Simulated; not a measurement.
Reactions of CH$_{6}$NSbTe, SMILES `N[CH2][SbH][TeH]`.

Gas-phase electronic energies from the program, PBE0-D4/def2-TZVP geometries. CBS: MP2 limit from def2 TZ/QZ plus the TZ coupled-cluster correction, frozen cores. This one scheme is used for every species, atoms too. For atomizations the MP2-based limit and the directly extrapolated one differ by several kJ/mol either way, and by 10 to 25 for some Ge, Se and Sn compounds, so smaller differences from it don't rank the levels. Functionals use def2-TZVPP. No spin–orbit coupling; open shells (•) take unrestricted orbitals. Spin–orbit coupling would lower the free atoms: a little for C; strongly for Te. Elements past krypton have def2 core potentials. For Sb, Te outer-core shells are correlated without core-valence functions, so the limit isn't a true one: a few kJ/mol of doubt a bond, and 10 to 20 or more in all where bonds break to atoms. Each species was taken in one conformer, which may not be the lowest.

```tsv
reaction	B2PLYP (kJ/mol)	r2SCAN-D4 (kJ/mol)	HF/CBS(def2) (kJ/mol)	CCSD/CBS(def2) (kJ/mol)	CCSD(T)/CBS(def2) (kJ/mol)
`N[CH2][SbH][TeH]` + CH₄ → `[CH3][SbH][CH2]N` + H₂Te	119	122	119	120	121
`N[CH2][SbH][TeH]` + `CCN` → `CCNCN` + `[SbH2][TeH]`	28	30	7	30	34
`N[CH2][SbH][TeH]` → C• + 6 H• + N• + Sb• + Te•	2927	2955	1934	2933	2993
`N[CH2][SbH][TeH]` + `C=O` → `N[CH2][SbH][CH]=O` + H₂Te	97	94	108	105	103
`N[CH2][SbH][TeH]` + BH₃ → `[BH2][SbH][TeH]` + CH₃NH₂	-38	-39	-47	-39	-36
`N[CH2][SbH][TeH]` + H₂ → CH₃NH₂ + `[SbH2][TeH]`	-44	-34	-80	-41	-31
```

Largest T1 diagnostic: 0.015, for `N[CH2][SbH][CH]=O`.

Wall times of runs on species here (2 to 15 atoms): PBE0-D4/def2-TZVPP single point (13 runs), 0.05 to 3.6 s each; r2SCAN-D4/def2-TZVPP single point (13 runs), 0.2 to 6.5 s each; PBE0-D4/def2-TZVP vibrational analysis (10 runs), 0.15 s to 2.9 min each; CCSD(T)/def2-TZVPP single point (13 runs), 0.1 s to 14 min each. They ran on 2 to 4 threads of Arm Neoverse V1 or Arm Neoverse V2 (where recorded). Some hosts were shared, so the times are rough. The program was a development build.
